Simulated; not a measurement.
Values are calculated unless marked as measured or tabulated.
All-electron atom: the nickel ion Ni2+ in [Ar] 3d8.

Level of theory: scalar-relativistic Kohn-Sham, exchange-only B88, spin-polarised, spherical densities, finite nucleus; open shells are filled with parallel spins first; Fermi nuclear charge, rms radius 3.7757 fm (a radial shooting solver on a logarithmic mesh with Libxc functionals).

Energy parts (hartree):
| part | energy |
|---|---|
| total | -1518.68410 |
| kinetic | 1540.89939 |
| electron-nucleus | -3628.40797 |
| Hartree | 630.75619 |
| exchange | -61.93170 |

Orbitals (lengths in bohr, moments of r in powers of bohr):
orbital  occ.  eigenvalue (hartree)     <r^2>      <r>
1s down     1             -302.5715  0.003935  0.05409
1s up       1             -302.5714  0.003935  0.05409
2s up       1             -36.77746   0.07087   0.2450
2s down     1             -36.73419   0.07076   0.2449
2p up       3             -31.74188   0.05694   0.2154
2p down     3             -31.70928   0.05683   0.2152
3s up       1              -4.79799    0.6330   0.7401
3s down     1              -4.70658    0.6357   0.7416
3p up       3              -3.34312    0.7146   0.7780
3p down     3              -3.25359    0.7200   0.7806
3d up       5              -1.03937     1.215   0.9641
3d down     3              -0.95714     1.288   0.9881
4s up       0              -0.78410     6.268    2.347
4s down     0              -0.75705     6.519    2.393
4p up       0              -0.54062     9.300    2.850
4p down     0              -0.52247     9.769    2.922

The highest occupied level is 3d down at -26.045 eV. The density falls to 0.001 e/bohr^3 at r = 2.99 bohr. The spin density at the nucleus is -0.650 e/bohr^3 (1s -0.024, 2s -1.379, 3s 0.754). Spin moment in Bohr magnetons: 2.

Timing: the run behind this took 0.24 s on one thread of Arm Neoverse N1. The host was shared with other jobs, which can slow a run.
